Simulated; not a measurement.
C2+, configuration [He] 2s2. Method: Dirac Kohn-Sham, BP86, spin-unpolarised, spherical densities, point nucleus; computed with a radial shooting solver on a logarithmic mesh with Libxc functionals.

Normalised radial functions P(r) = r R(r) (large component), r in bohr:

r	2s1/2
0.01525	0.1008
0.01692	0.1107
0.01863	0.1206
0.02067	0.1321
0.02275	0.1435
0.02525	0.1568
0.02779	0.1699
0.03083	0.1850
0.03421	0.2009
0.03766	0.2165
0.04179	0.2340
0.046	0.2508
0.05104	0.2695
0.05618	0.2871
0.06234	0.3062
0.06862	0.3236
0.07614	0.3418
0.08382	0.3576
0.093	0.3731
0.1024	0.3854
0.1136	0.3958
0.126	0.4022
0.1387	0.4039
0.154	0.4001
0.1695	0.3906
0.188	0.3726
0.207	0.3482
0.2297	0.3122
0.2528	0.2696
0.2805	0.2128
0.3088	0.1502
0.3426	0.0717
0.3802	-0.0174
0.4185	-0.1079
0.4643	-0.2131
0.5111	-0.3145
0.5672	-0.4260
0.6243	-0.5275
0.6927	-0.6318
0.7625	-0.7188
0.8461	-0.7983
0.9314	-0.8537
1.033	-0.8901
1.138	-0.8995
1.262	-0.8823
1.401	-0.8375
1.542	-0.7742
1.711	-0.6868
1.883	-0.5940
2.089	-0.4877
2.3	-0.3906
2.552	-0.2929
2.809	-0.2142
3.117	-0.1446
3.431	-0.0955
3.807	-0.0572
4.191	-0.0335
4.65	-0.0174

2s1/2: eigenvalue -40.465 eV, 1 radial node at r = 0.373 bohr, <r> = 1.36 bohr, 90 % of the charge inside 2.11 bohr.

Run time: the calculation behind this took 0.05 s (wall time) on one thread (processor not recorded).
